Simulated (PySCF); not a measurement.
Gd(III) with different ligands

Computed with PySCF 2.14.0, BP86, def2-SVP on the ligands, density fitting, scalar-relativistic core potentials, no spin-orbit coupling, vacuum. The metal has lcecp-1-SVP with ECP53. Each complex is relaxed within the symmetry of a template of the same shape. Distances are means of the shortest metal–ligand contacts, charges and spins Mulliken's; removal energies are rigid, with the ligand's formal charge and no counterpoise, so too large; for an anion taken off a cation in vacuum most of it is the attraction of opposite charges, and multiply charged cations can part far more cheaply with an electron moved from ligand to metal. lcecp potentials hold a fixed number of 4f electrons in the core, out of states, spins and gaps. Ligands: MeCOO acetate, mal malondialdehyde enolate.

**Question.** Order these by the energy to remove one first-named ligand, lowest first.
A. [Gd(MeCOO)]2+
B. [Gd(mal)]2+
C. [Gd(NO2)]2+
D. [Gd(HCOO)]2+

**Answer.** C (22.54), D (24.21), A (25.47), B (26.44).

**Question.** What else do they give?

**Answer.** 
```tsv
complex	point group	M–first ligand (Å)	charge on M (e)	removal of one first-named ligand (eV)	strongest infrared band, degenerate modes summed (cm⁻¹)	unstable modes (below −25 cm⁻¹)
[Gd(NO2)]2+	C2v	2.211	1.98	22.54	1001	0
[Gd(MeCOO)]2+	Cs	2.130	1.78	25.47	1456	0
[Gd(HCOO)]2+	C2v	2.162	1.86	24.21	1308	0
[Gd(mal)]2+	C2v	2.081	1.74	26.44	1511	0
```

One start shape was tried for each, so a minimum needn't be the lowest isomer.

Time and hardware: 16 timed runs behind this (inputs of 4 to 9 atoms) took 0.1 s to 4.4 min of wall time each (median 19 s), on 2 threads of Arm Neoverse N1 or Arm Neoverse V1. The hosts were shared, so the times are rough.
